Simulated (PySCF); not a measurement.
Isomers of C4H7F3N2Si, mass 168.033 u with the commonest isotopes. Level of theory: PBE0/pcSseg-1 in PySCF (dipole) on a GFN2-xTB geometry, gas phase. One conformer each, none proved a minimum here; rigid rotors.

Question: Order these by rotational constant A, smallest first.
A. `[N:1]#[C:2][SiH2:3][CH2:4][NH:5][CH2:6][C:7]([F:8])([F:9])[F:10]` with C2–Si3–C4–N5 178°, Si3–C4–N5–C6 -168°, C4–N5–C6–C7 -67°
B. `C1CN([SiH3])N=C1C(F)(F)F`
C. `[CH:1]#[C:2][CH2:3][NH:4][Si@H:5]([NH2:6])[C:7]([F:8])([F:9])[F:10]` with C2–C3–N4–Si5 14°, C3–N4–Si5–N6 -72°, N4–Si5–N6–H 61° and -154°

Answer: C (2308 MHz), B (2475 MHz), A (2706 MHz).

Question: Order these by out-of-plane moment Σ m c² = (Ia + Ib − Ic)/2, largest first.
A. `[CH:1]#[C:2][CH2:3][NH:4][Si@H:5]([NH2:6])[C:7]([F:8])([F:9])[F:10]` with C2–C3–N4–Si5 14°, C3–N4–Si5–N6 -72°, N4–Si5–N6–H 61° and -154°
B. `FC(F)(F)C1=NN([SiH3])CC1`
C. `[N:1]#[C:2][SiH2:3][CH2:4][NH:5][CH2:6][C:7]([F:8])([F:9])[F:10]` with C2–Si3–C4–N5 178°, Si3–C4–N5–C6 -168°, C4–N5–C6–C7 -67°

Answer: A (62.54 u·Å²), C (55.45 u·Å²), B (49.84 u·Å²).

Question: Order these by rotational constant B, smallest first.
A. `[N:1]#[C:2][SiH2:3][CH2:4][NH:5][CH2:6][C:7]([F:8])([F:9])[F:10]` with C2–Si3–C4–N5 178°, Si3–C4–N5–C6 -168°, C4–N5–C6–C7 -67°
B. `[CH:1]#[C:2][CH2:3][NH:4][Si@H:5]([NH2:6])[C:7]([F:8])([F:9])[F:10]` with C2–C3–N4–Si5 14°, C3–N4–Si5–N6 -72°, N4–Si5–N6–H 61° and -154°
C. `FC(F)(F)C1=NN([SiH3])CC1`

Answer: A (418.8 MHz), C (613.9 MHz), B (647.0 MHz).

| SMILES | point group | Ia (u·Å²) | Ib (u·Å²) | Ic (u·Å²) | κ | μa (D) | μb (D) | μc (D) |
| --- | --- | --- | --- | --- | --- | --- | --- | --- |
| N#C[SiH2]CNCC(F)(F)F | C1 | 186.76 | 1206.65 | 1282.51 | -0.98 | 2.07 | 3.28 | 0.30 |
| C#CCN[Si@H](N)C(F)(F)F | C1 | 218.97 | 781.10 | 875.00 | -0.92 | 3.60 | 0.26 | 0.14 |
| FC(F)(F)C1=NN([SiH3])CC1 | near Cs | 204.17 | 823.24 | 927.72 | -0.93 | 3.41 | 2.51 | 0.01 |

Cost: 3 timed runs behind this (PBE0/pcSseg-1 NMR shielding; inputs of 17 atoms) took 42 to 73 s of wall time each, on one thread of Arm Neoverse N1 or Arm Neoverse V1 (where recorded). Some hosts were shared with other jobs.
